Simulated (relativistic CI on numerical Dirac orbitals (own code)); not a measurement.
Computed by Dirac-Coulomb-Breit CI, KLI orbitals optimised for each configuration, QED by a radiative potential, unscaled Slater integrals (own radial code, finite nucleus).

CI space (outside the closed core [Kr] 4d10): 4f14 5s2 5p5, 4f14 5s 5p6, 4f14 5s2 5p4 5d, 4f14 5s 5p5 5d, 4f14 5s2 5p4 5f, 4f13 5s2 5p6, 4f14 5s 5p5 5f, 4f14 5s2 5p4 5g, 4f14 5s2 5p4 6s, 4f14 5p6 5d, 4f14 5s 5p4 5d2, 4f14 5s 5p5 5g, 4f14 5s2 5p3 5d 5f, 4f14 5s2 5p4 6p, 4f13 5s2 5p5 5d, 4f14 5p6 6s, 4f14 5p6 5f, 4f14 5s 5p5 6s, 4f14 5s2 5p4 6d, 4f14 5s 5p4 5d 6s, 4f14 5s2 5p3 5f 6s, 4f14 5s 5p5 6p, 4f14 5s2 5p3 5d2, 4f14 5s2 5p2 5d3, 4f14 5s 5p3 5d3, 4f14 5s2 5p2 5d2 5f, 4f14 5s 5p3 5d2 5f, 4f14 5p5 5d2, 4f14 5p4 5d3, 4f14 5p4 5d2 5f, 4f13 5p6 5d2, 4f14 5s2 5p3 5d 6s, 4f14 5s2 5p2 5d2 6s, 4f14 5s 5p3 5d2 6s, 4f14 5s2 5p2 5d 5f 6s, 4f14 5s 5p3 5d 5f 6s, 4f14 5s2 5p3 6s2, 4f14 5s2 5p2 5d 6s2, 4f14 5s 5p3 5d 6s2, 4f14 5s2 5p2 5f 6s2, 4f14 5s 5p3 5f 6s2. Double excitations out of closed p, d and f shells are left out; levels of such configurations are missing from the list, as are those of other unlisted configurations, and high levels can miss mixing partners. These lack a partner that the ground configuration has and come out too high: 4f14 5s2 5p4 5g, 4f14 5s 5p5 5g, 4f14 5s2 5p4 6p, 4f13 5s2 5p5 5d, 4f14 5s2 5p4 6d.

At this charge energies of transitions that change n are usually good to better than 1 %, and those within a shell (Δn = 0) to a few per cent.

Outline of the computed level scheme of Ra XXII. Lowest level of each configuration: 4f14 5s2 5p5 2P°_3/2 at 0.000 eV; 4f14 5s2 5p4 5d 4D_3/2 at 85.338 eV; 4f14 5s 5p6 2S_1/2 at 111.194 eV; 4f13 5s2 5p6 2F°_7/2 at 173.244 eV; 4f14 5s2 5p3 5d2 4F°_3/2 at 174.639 eV.

Some strong electric-dipole decays among the lowest 45 levels: 4f14 5s2 5p4 5d 2S_1/2 → 4f14 5s2 5p5 2P°_3/2 (1.3e+12 s⁻¹); 4f14 5s2 5p4 5d 2P_3/2 → 4f14 5s2 5p5 2P°_3/2 (9.3e+11 s⁻¹); 4f14 5s2 5p4 5d 2P_1/2 → 4f14 5s2 5p5 2P°_1/2 (8.0e+11 s⁻¹); 4f14 5s2 5p4 5d 2D_5/2 → 4f14 5s2 5p5 2P°_3/2 (5.7e+11 s⁻¹); 4f14 5s2 5p4 5d 2D_5/2 → 4f14 5s2 5p5 2P°_3/2 (5.6e+11 s⁻¹); 4f14 5s2 5p4 5d 2D_3/2 → 4f14 5s2 5p5 2P°_1/2 (4.3e+11 s⁻¹); 4f14 5s2 5p4 5d 2D_5/2 → 4f14 5s2 5p5 2P°_3/2 (3.6e+11 s⁻¹); 4f14 5s 5p6 2S_1/2 → 4f14 5s2 5p5 2P°_3/2 (3.1e+11 s⁻¹).

LS names give the leading component of a level, which can be under half, so a name can repeat, a term be missing and a line seem to break the LS rules.

The run behind this needed 35 s on one thread of Intel Xeon Platinum 8259CL (Skylake/Cascade Lake). The host was shared with other jobs, which can slow a run.
